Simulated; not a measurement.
`N#C[SiH](Cl)[SiH2]F` + NH₃ → `N#CN` + `F[SiH2][SiH2]Cl`  (substitution at a C–Si bond)

Gas-phase electronic energies from the program, PBE0-D4/def2-TZVP geometries. CBS: MP2 limit from def2 TZ/QZ plus the TZ coupled-cluster correction, frozen cores. This one scheme is used for every species. DFT in def2-TZVPP. B3LYP here is the variant with VWN-RPA as its local correlation; programs differ in this. Each species was taken in one conformer, which may not be the lowest.

`N#C[SiH](Cl)[SiH2]F`:

```xyz
9

N     1.145    2.368   -1.565
C     0.698    1.324   -1.368
Si   -0.045   -0.310   -0.931
Cl    1.283   -1.774   -1.451
Si   -0.380   -0.258    1.393
F    -1.079   -1.629    1.832
H    -1.273   -0.452   -1.743
H     0.926   -0.139    2.084
H    -1.275    0.870    1.748
```

NH₃:

```xyz
4

N     0.122   -0.184   -0.176
H     0.728    0.602    0.026
H    -0.735    0.194   -0.561
H    -0.114   -0.612    0.710
```

`N#CN`:

```xyz
5

N     0.218   -0.493   -1.826
C     0.043   -0.159   -0.735
N    -0.204    0.262    0.507
H    -0.579   -0.436    1.132
H     0.521    0.827    0.922
```

`F[SiH2][SiH2]Cl`:

Z-matrix (Å, degrees):
```
Si
Si 1 2.344
F 1 1.606 2 110.1
H 1 1.485 2 110.2 3 119.4
H 1 1.485 2 110.2 3 -119.4
Cl 2 2.065 1 104.9 3 179.9
H 2 1.484 1 112.9 3 62.2
H 2 1.484 1 112.9 3 -62.4
```

CCSD(T)/CBS gives +83.2 kJ/mol.

Q: Another level gave +68.6 kJ/mol. Which?
A. B3LYP-D4/def2-TZVPP
B. SCS-MP2/def2-TZVPP
C. CCSD/def2-TZVPP
D. PBE0-D4/def2-TZVPP

A: A. B3LYP-D4 68.6, SCS-MP2/def2-TZVPP 83.7, CCSD/def2-TZVPP 78.3, PBE0-D4 62.1 kJ/mol.

Largest T1 diagnostic among the species: 0.014.

The D4 term adds +5.3 kJ/mol with B3LYP and +3.2 kJ/mol with PBE0; it sums over pairs of atoms, weighted by their polarisabilities, and B3LYP, whose exchange is more repulsive, gets the larger term. In def2-TZVPP, CCSD(T) changes the Hartree–Fock value by +15.7 kJ/mol (the triples alone add +2.2 kJ/mol) and MP2 changes it by +20.7 kJ/mol.

CCSD(T)/CBS has its own doubt, a few kJ/mol and more with outer-core shells, so smaller differences from it don't rank the levels.

Wall times of runs on species here (4 to 9 atoms): PBE0-D4/def2-TZVPP single point (4 runs), 0.46 to 4.2 s each on 2 to 4 threads; B3LYP-D4/def2-TZVPP single point (4 runs), 0.83 to 6.5 s each on 2 to 4 threads; CCSD(T)/def2-TZVPP single point (4 runs), 1.6 s to 4.1 min each on 2 to 4 threads, plus one NVIDIA H100 GPU for one of the runs; PBE0-D4/def2-TZVP vibrational analysis (3 runs), 7.5 s to 2.9 min each on 2 to 4 threads; PBE0-D4/def2-TZVP relaxation (4 runs), 2.4 to 37 s each on 2 to 4 threads. They ran on AMD EPYC 7R13 or Arm Neoverse N1 (where recorded). Some hosts and some GPUs were shared, so the times are rough. The program was a development build.
